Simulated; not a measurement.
`[AlH2][SiH2][GeH3]` + `CSS` → `CS[S][GeH3]` + `[AlH2][SiH3]`  (cleavage of the Ge–Si bond)

Isolated molecules relaxed with PBE0-D4/def2-TZVP; ΔE leaves out vibrations. CCSD(T)/CBS adds triple-zeta CCSD(T) − MP2 to the extrapolated MP2 energy (def2 sets, frozen cores). This one scheme is used for every species. Functionals use def2-TZVPP. For Ge outer-core shells are correlated without core-valence functions, which leaves a few kJ/mol of doubt a bond. Scalar relativity is left out up to krypton. Each species was taken in one conformer, which may not be the lowest.

`[AlH2][SiH2][GeH3]`:

Cartesian coordinates in Å:
```
Al 1.199 -0.945 -1.639
Si 0.645 0.784 -0.001
Ge -1.321 0.149 1.197
H 2.126 -2.167 -1.229
H 0.580 -0.889 -3.101
H 0.363 2.105 -0.632
H 1.725 0.985 1.009
H -1.718 1.207 2.240
H -2.502 -0.041 0.228
H -1.096 -1.188 1.927
```

`CSS`:

```xyz
7

C     0.306   -0.678    0.623
S     0.203    1.114    0.458
S    -1.178    1.359   -1.020
H     0.730   -1.131   -0.273
H    -0.673   -1.103    0.836
H     0.973   -0.864    1.469
H    -0.361    1.302   -2.092
```

`CS[S][GeH3]`:

Cartesian coordinates in Å:
```
C -0.622 -1.850 -0.251
S -0.949 -0.741 1.129
S -1.295 1.045 0.181
Ge 0.796 1.826 0.133
H -1.480 -1.896 -0.921
H -0.452 -2.836 0.189
H 0.269 -1.544 -0.798
H 0.756 3.153 -0.643
H 1.287 2.039 1.570
H 1.690 0.805 -0.590
```

`[AlH2][SiH3]`:

```xyz
7

Al   -0.786    0.160    1.157
Si    0.601   -0.133   -0.850
H    -0.413   -0.541    2.534
H    -2.087    1.069    1.085
H    -0.203   -0.722   -1.961
H     1.109    1.184   -1.335
H     1.780   -1.017   -0.631
```

CCSD(T)/CBS gives -20.5 kJ/mol.

(1) Another level gave -11.8 kJ/mol. Which?
A. HF/def2-TZVPP
B. BLYP-D4/def2-TZVPP
C. LDA (SPW92)/def2-TZVPP
D. r2SCAN0/def2-TZVPP

Largest T1 diagnostic among the species: 0.012.

Answers

(1) C. LDA (SPW92) -11.8, BLYP-D4 -22.2, HF/def2-TZVPP -28.6, r2SCAN0 -17.2 kJ/mol.

Leaving LDA and LC-ωPBE aside and taking each functional with its dispersion term where it has one, the values, not all of them listed here, spread over 10.1 kJ/mol, from BHLYP-D4 to PBE-D4. The D4 term adds −3.8 kJ/mol with B3LYP and −2.0 kJ/mol with PBE0; it sums over pairs of atoms, weighted by their polarisabilities, and B3LYP, whose exchange is more repulsive, gets the larger term.

B3LYP here is the variant with VWN-RPA as its local correlation; programs differ in this.

CCSD(T)/CBS has its own doubt, a few kJ/mol and more with outer-core shells, so smaller differences from it don't rank the levels.

Wall-clock times of runs on species here (7 to 10 atoms): BLYP-D4/def2-TZVPP single point (4 runs), 1.3 to 2.6 s each; PBE-D4/def2-TZVPP single point (4 runs), 1.7 to 3.3 s each; LC-wPBE/def2-TZVPP single point (3 runs), 1.9 to 3.4 s each; PBE0-D4/def2-TZVPP single point (4 runs), 1.7 to 4.1 s each; CCSD(T)/def2-TZVPP single point (4 runs), 9 s to 2.6 min each; PBE0-D4/def2-TZVP vibrational analysis (4 runs), 44 s to 2.7 min each. They ran on 2 to 4 threads of Arm Neoverse V1 or Arm Neoverse V2 (where recorded). Some hosts were shared, so the times are rough. The program was a development build.
